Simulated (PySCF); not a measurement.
**Finite-field polarisability of Kr²⁺ (krypton, charge +2)**

[Ar] 3d10 4s2 4p4, high-spin 3P determinant. Computed with PySCF 2.14 in aug-cc-pVQZ-DK (8s7p5d3f2g, 93 functions), with the spin-free X2C one-electron Hamiltonian (Gaussian nucleus). Frozen: [Ar] 3d10. Energy changes in a uniform field (μhartree):

```
axis  F (au)        HF       MP2      CCSD   CCSD(T)
   x  0.0052  -100.697  -100.424  -100.257  -100.305
   x  0.0104  -402.822  -401.734  -401.066  -401.257
   y  0.0052   -99.671  -100.197  -100.054  -100.180
   y  0.0104  -398.748  -400.855  -400.284  -400.788
```

By symmetry the remaining axis equals x.

(1) Derive α along x at CCSD(T) from the two fields.

(2) And the mean polarisability at each level?

Answers

(1) With ΔE = −αF²/2 − γF⁴/24, α = −(16 ΔE(F) − ΔE(2F))/(6F²) = 7.419 bohr³.

(2) The components xx, yy, zz at CCSD(T) are 7.419, 7.409, 7.419, the third axis being equal by symmetry to one of the two computed. Means: HF 7.422, MP2 7.422, CCSD 7.410, CCSD(T) 7.416 bohr³.
